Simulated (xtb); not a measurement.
CH₃OS, charge -1, singlet, at a GFN2-xTB geometry (a state made from the parent by changing its charge), atoms displaced at random by about 0.05 Å a coordinate. Base run: GFN1-xTB (xtb).

The xtb input:
```
$ xtb mol.xyz --gfn 1 --chrg -1 --opt --json

# file mol.xyz
6

C     -1.46689710     0.44658587     0.06571409
S      0.20415641    -0.39432126    -0.31071009
O      1.25829656     0.57593660     0.18432123
H     -1.53984517     0.55670386     1.17021181
H     -2.16770728    -0.37104038    -0.17968289
H     -1.45992873     1.19404588    -0.54042936
```

Variants of this job, named by their change:

| change | ΔE vs base (kJ/mol) | optimiser steps |
|---|---|---|
| base | 0.00 | 7 |
| opt level = tight | 0.00 | 8 |
| opt level = crude | 0.04 | 5 |
| opt level = extreme | 0.00 | 10 |
| engine = inertial | 0.01 | - |
| engine = lbfgs | 0.00 | - |
| alpb = cs2 | -205.5 | 7 |
| opt level = sloppy | 0.04 | 5 |
| opt level = loose | 0.00 | 6 |
| opt level = lax | 0.00 | 6 |
